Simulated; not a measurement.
Polarisability of the plutonium ion Pu+, [Rn] 5f6 7s1, at imaginary frequency. Method: scalar-relativistic Kohn-Sham, LDA (Slater exchange, Perdew-Wang correlation), spin-polarised, spherical densities, finite nucleus; open shells are filled with parallel spins first (spin-orbit coupling, left out, can overturn this in heavy ions); Fermi nuclear charge, rms radius 5.8948 fm; computed with a radial shooting solver on a logarithmic mesh with Libxc functionals. Response by self-consistent Sternheimer equations with the Hartree and adiabatic LDA kernel, the relativistic mass of each level held fixed and spin-orbit coupling left out.

w (hartree),alpha1(iw) (bohr^3)
0.00266,60.42
0.0143,59.98
0.0360,57.65
0.0697,51.51
0.118,41.35
0.186,30.09
0.280,20.96
0.413,14.72
0.605,10.50
0.892,7.352
1.35,4.804
2.12,2.795
3.59,1.376
6.94,0.5131
17.5,0.1145

Static values: alpha1 = 60.44 bohr^3 (8.956 angstrom^3; uncoupled 123.9).

Time and hardware: the run behind this needed 2.4 s (wall time) on one thread (processor not recorded).
